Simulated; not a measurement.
`CCC(CC(F)(F)C(C)(F)F)S(C)(=O)=O`: single points at one geometry.

```yaml
crystal:
  periodic: [false, false, false]
  atoms:
    - {symbol: C, position_ang: [-1.587924, -2.614201, -0.741122]}
    - {symbol: C, position_ang: [-2.101243, -1.342425, -0.074129]}
    - {symbol: C, position_ang: [-1.038517, -0.238240, 0.000118]}
    - {symbol: C, position_ang: [0.046015, -0.580457, 1.020256]}
    - {symbol: C, position_ang: [1.399891, 0.087547, 0.931877]}
    - {symbol: F, position_ang: [2.232852, -0.545002, 1.811233]}
    - {symbol: F, position_ang: [1.352340, 1.396684, 1.322644]}
    - {symbol: C, position_ang: [2.096121, 0.058607, -0.446124]}
    - {symbol: C, position_ang: [3.556901, 0.400468, -0.421184]}
    - {symbol: F, position_ang: [1.900634, -1.184238, -0.977349]}
    - {symbol: F, position_ang: [1.428861, 0.941105, -1.260307]}
    - {symbol: S, position_ang: [-1.916562, 1.333961, 0.457672]}
    - {symbol: C, position_ang: [-0.989834, 2.672093, -0.295772]}
    - {symbol: O, position_ang: [-1.839730, 1.477923, 1.920697]}
    - {symbol: O, position_ang: [-3.222693, 1.316697, -0.221814]}
    - {symbol: H, position_ang: [-1.228688, -2.409042, -1.762713]}
    - {symbol: H, position_ang: [-0.759566, -3.084087, -0.187192]}
    - {symbol: H, position_ang: [-2.394168, -3.359853, -0.812598]}
    - {symbol: H, position_ang: [-2.467132, -1.554628, 0.946529]}
    - {symbol: H, position_ang: [-2.961923, -0.948097, -0.634541]}
    - {symbol: H, position_ang: [-0.630802, -0.058907, -1.007983]}
    - {symbol: H, position_ang: [-0.335399, -0.379116, 2.035471]}
    - {symbol: H, position_ang: [0.257999, -1.657951, 0.949822]}
    - {symbol: H, position_ang: [3.925739, 0.423840, -1.455766]}
    - {symbol: H, position_ang: [4.107541, -0.353035, 0.154841]}
    - {symbol: H, position_ang: [3.695064, 1.386535, 0.042105]}
    - {symbol: H, position_ang: [0.027472, 2.704254, 0.106565]}
    - {symbol: H, position_ang: [-0.997866, 2.537414, -1.385189]}
    - {symbol: H, position_ang: [-1.555381, 3.572171, -0.016046]}
basis:
  gaussian: {orbitals: def2-SVP, initial_orbitals: start.molden}
magnetization: {spin_polarized: true, initial_magnetization: 2}
hamiltonian: {xc: pbe, dispersion: d4}
scf: {omitted_lower_state_checks: [starts]}
output: {orbitals: {seedname: orbitals}}
```

The file start.molden holds the orbitals of an earlier run on this structure, at another level or in another basis.

```sh
$ dft run in.yaml --threads 4 --pin off --events-out ev --progress --plain --max-ram 6963MiB
```

Shortened log:

```
Functional definition: PBE
3159 factors; their error is unknown
mean field evaluation 1: about -34262.0001 eV, gradient 8.0e0 eV
mean field evaluation 2: about -34262.2807 eV, gradient 3.2e-1 eV
mean field evaluation 4: about -34262.1128 eV, gradient 1.1e0 eV
mean field evaluation 8: about -34262.1237 eV, gradient 1.6e-2 eV
mean field evaluation 16: about -34262.1238 eV, gradient 2.0e-4 eV
mean field -34262.12375983 eV, -1259.1098244723 hartree, gradient 7.5e-6 eV, S^2 2.002289; 0 other end points of the search recorded, 0 dependent functions left out
reference -34262.12380747 eV, -1259.1098262228 hartree; 66, 64 occupied and 218, 220 virtual orbitals, 3159 factors
Total energy: -34263.02556916 eV, -1259.1429653537 hartree
Checks for a lower state left out: starts
```

Hardware: 4 threads of Arm Neoverse V2 on a shared host. Wall time 51 s, peak host memory 1.7 GiB.

First input, but with `gaussian: {orbitals: def2-SVP}`, `hamiltonian: {xc: pbe0, dispersion: d4}` (abridged; 63 s):

```
Functional definition: PBE0
mean field evaluation 16: about -34263.6305 eV, gradient 7.3e-2 eV
mean field evaluation 32: about -34263.6319 eV, gradient 6.2e-3 eV
mean field -34263.63192320 eV, -1259.1652484537 hartree, gradient 9.7e-6 eV, S^2 2.009966
Total energy: -34264.40931117 eV, -1259.1938169349 hartree
Checks for a lower state left out: starts
```

Geometry: r2SCAN-D4/def2-SVP, that of the neutral singlet.

At PBE-D4/def2-SVP the highest occupied level of the charge 0 triplet lies above zero (up to 0.17 eV). By energy differences its removal costs 2.38 eV (vertical, to the charge 1 doublet, at PBE-D4/def2-SVP); self-interaction error and the lack of diffuse functions both raise the level. At PBE-D4/def2-SVP the gap within one spin of the charge 0 triplet nearly closes, so an electron or hole may be smeared out by delocalisation error. At PBE0-D4/def2-SVP a singlet of charge 0 lies 7.42 eV below the triplet at the same geometry.
